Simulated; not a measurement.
Values are calculated unless marked as measured or tabulated.
Ionisation of the seaborgium ion Sg+, [Rn] 5f14 6d3 7s2, to Sg2+, [Rn] 5f14 6d3 7s1, under several functionals. Dirac Kohn-Sham, spin-unpolarised, spherical densities, finite nucleus; open shells fill j = l - 1/2 first; a radial shooting solver on a logarithmic mesh with Libxc functionals.

| functional | E(Sg+) (hartree) | Exc (hartree) | IE (eV) | -e(HOMO) (eV) | <r> HOMO (bohr) | IE error (eV) |
|---|---|---|---|---|---|---|
| B86b exchange with PBE correlation | -40747.7174 | -630.9278 | 17.681 | 12.414 | 2.096 | +0.581 |
| exchange-only LDA | -40714.3189 | -597.2401 | 16.813 | 11.404 | 2.113 | -0.287 |
| revPBE | -40746.1646 | -629.3621 | 17.551 | 12.325 | 2.095 | +0.451 |
| BP86 | -40748.9797 | -632.1985 | 17.844 | 12.555 | 2.096 | +0.744 |
| HCTH/407 | -40764.0518 | -647.7638 | 17.674 | 12.614 | 2.077 | +0.574 |
| OLYP | -40757.4454 | -640.9449 | 17.313 | 12.255 | 2.080 | +0.213 |

NIST Atomic Spectra Database: 17.1 eV (semi-empirical). Closest: OLYP. The Delta-SCF values span 1.03 eV, the total energies 49.73 hartree. The highest occupied level is 6d3/2. Spin polarisation and multiplet splitting are left out, so open shells lie too high by an amount that depends on their filling.

Beside tabulated values, note that spin-unpolarised runs miss the spin-polarisation part of the exchange energy of open shells.

Cost: 12 timed runs behind this took 0.19 to 0.21 s of wall time each (median 0.21 s), on one thread (processor not recorded).
